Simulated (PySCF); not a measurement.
An unknown gives this computed stick spectrum. Theory: TDDFT PBE0/def2-SVPD, vertical, gas phase, core orbitals frozen in the response (PySCF). Geometries: GFN2-xTB, one conformer each.

```tsv
state	E (eV)	f
S1	5.18	0.203
S2	5.61	0.0006
S3	5.86	0.126
S4	5.96	0.0000
S5	6.15	0.021
S6	6.78	0.0001
```

Triplets computed (Tamm–Dancoff): 3.37, 5.18 eV.

Orbital energies (eV): HOMO-3 -9.49, HOMO-2 -8.09, HOMO-1 -7.61, HOMO -6.61, LUMO -0.74, LUMO+1 0.61, LUMO+2 0.91.

Question: Which structure fits? All have the formula C7H8O.
A. `CC(C#CC(C)=O)=C`
B. `C=CC1=C(C)CC1=O`
C. `C#CC1=C(C)COC1`

Answer: C. Its S1, at 5.18 eV, is the highest among the candidates; the nearest of the others has S1 at 3.97 eV. S1 is HOMO→LUMO (84%), HOMO-1→LUMO (12%). Löwdin shares by element: HOMO carbon 58% or more (atoms not listed hold the other 42%); LUMO carbon 76% or more (atoms not listed hold the other 24%). At the same level the other candidates give, for their lowest levels:
- `C=C(C)C#CC(C)=O`: 3.75 eV (f 0.000); 4.48 eV (f 0.000); 4.84 eV (f 0.425); 6.36 eV (f 0.001); 6.48 eV (f 0.001); T1 3.02 eV; HOMO -7.45, LUMO -2.10 eV
- `C=CC1=C(C)CC1=O`: 3.97 eV (f 0.000); 4.97 eV (f 0.224); 5.15 eV (f 0.001); 5.82 eV (f 0.430); 6.34 eV (f 0.008); T1 3.01 eV; HOMO -6.92, LUMO -1.44 eV

Run times: 3 timed runs behind this (TDDFT PBE0/def2-SVPD; inputs of 16 atoms) took 22 to 51 s of wall time each, on one thread of various AMD EPYC, Arm Neoverse and Intel Xeon processors. The hosts were shared, so the times are rough.
